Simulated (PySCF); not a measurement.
silver atom (Ag), doublet (core potentials on Ag); PySCF with HF/def2-TZVP.

Starting point, a job that works:

Here is a job for PySCF.
```python
from pyscf import gto, scf

mol = gto.Mole()
mol.atom = '''
    Ag    0.000000    0.000000    0.000000
'''
mol.basis = 'def2-tzvp'
mol.ecp = {'Ag': 'def2-tzvp'}
mol.charge = 0
mol.spin = 1
mol.verbose = 4
mol.build()

mf = scf.UHF(mol)
mf.kernel()
```

It converges to -146.11696 Eh.

Edit:
```diff
 mf = scf.UHF(mol)
+mf.max_cycles = 200
+mf.conv_tol = 1e-2
 mf.kernel()
```

Q: What does the program do after this edit?

A: mf.max_cycles is no attribute (max_cycle is), and conv_tol is loose. The run ends without an error and gives nearly the same energy, 63.3 µEh from the correct input's -146.11696 Eh.

Edit:
```diff
 mol.basis = 'def2-tzvp'
-mol.ecp = {'Ag': 'def2-tzvp'}
 mol.charge = 0
```

Q: Predict the outcome of the edited job.

A: The core potential that belongs to the basis was left out. The run doesn't converge: `SCF not converged.`.

Edit:
```diff
 mol.charge = 0
-mol.spin = 1
+mol.spin = 3
 mol.build()
```

Q: What happens when this is run?

A: The spin (2S) was typed as 3, which fits the odd electron count but asks for a quartet in place of the doublet. The run ends without an error, but with the wrong result: -145.89871 Eh against -146.11696 Eh for the correct input (137.0 kcal/mol). Signs: electrons (alpha, beta) 11, 8 in place of 10, 9; <S^2> 3.75 in place of 0.75.
